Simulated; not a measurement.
The numbers below are computed, except where a source is named.
Species: I4+. Configuration: [Kr] 4d10 5s2 4f1 (not the ground configuration). Level of theory: scalar-relativistic Kohn-Sham, exchange-only B88, spin-polarised, spherical densities, finite nucleus; open shells are filled with parallel spins first (spin-orbit coupling, left out, can overturn this in heavy ions); Fermi nuclear charge, rms radius 4.75 fm (a radial shooting solver on a logarithmic mesh with Libxc functionals).

Local quantities along the radius. ELF = 1/(1 + alpha^2) is the electron localisation function; alpha = (tau - tau_W)/tau_unif compares the Pauli kinetic energy density with that of the uniform gas (summed over spins); -r V(r) is the screened charge that the Kohn-Sham potential of spin up presents (atomic units). tau is taken from the large components.

r (bohr),ELF,alpha,-r V(r)
0.001936,0.999,0.02455,52.52
0.002582,0.999,0.02641,52.34
0.003444,0.999,0.02963,52.10
0.004557,0.999,0.03483,51.79
0.006078,0.998,0.04386,51.37
0.008106,0.996,0.05994,50.83
0.01081,0.992,0.09085,50.12
0.01431,0.977,0.1537,49.24
0.01908,0.916,0.3029,48.09
0.02545,0.698,0.6570,46.66
0.03367,0.392,1.245,44.95
0.04491,0.336,1.406,42.82
0.0599,0.565,0.8779,40.33
0.07989,0.747,0.5823,37.40
0.1057,0.664,0.7116,34.13
0.141,0.358,1.340,30.41
0.188,0.435,1.140,26.46
0.2488,0.728,0.6111,22.59
0.3318,0.693,0.6656,18.71
0.4426,0.221,1.877,15.08
0.5903,0.471,1.059,11.89
0.781,0.766,0.5529,9.183
1.042,0.611,0.7982,7.054
1.389,0.300,1.527,5.763
1.838,0.236,1.798,5.101
2.452,0.125,2.641,4.729
3.27,0.016,7.750,4.502
4.362,0.002,20.62,4.352
5.771,0.000,69.86,4.247
7.697,0.000,526.8,4.162

On this mesh the ELF has minima near r = 0.039, 0.16, 0.44 bohr, which separate the shells, and maxima near 0.080 (0.75), 0.29 (0.76), 0.78 (0.77).

Self-consistent cycle (total energy in hartree, residual of the potential): 1: -7097.062953, 1e+01; 2: -7106.592037, 7e+00; 3: -7109.771835, 6e-01; 4: -7109.802591, 6e-01; 5: -7109.835737, 5e-02; 6: -7109.837265, 2e-02; 7: -7109.837402, 3e-04; 8: -7109.837400, 2e-04; 9: -7109.837400, 2e-04; 10: -7109.837400, 1e-04; 11: -7109.837400, 1e-05; 12: -7109.837400, 3e-07; 13: -7109.837400, 2e-07; 14: -7109.837400, 2e-08; 15: -7109.837400, 2e-08; 16: -7109.837400, 9e-09.

The run behind this took 0.22 s of wall time on one thread (processor not recorded).
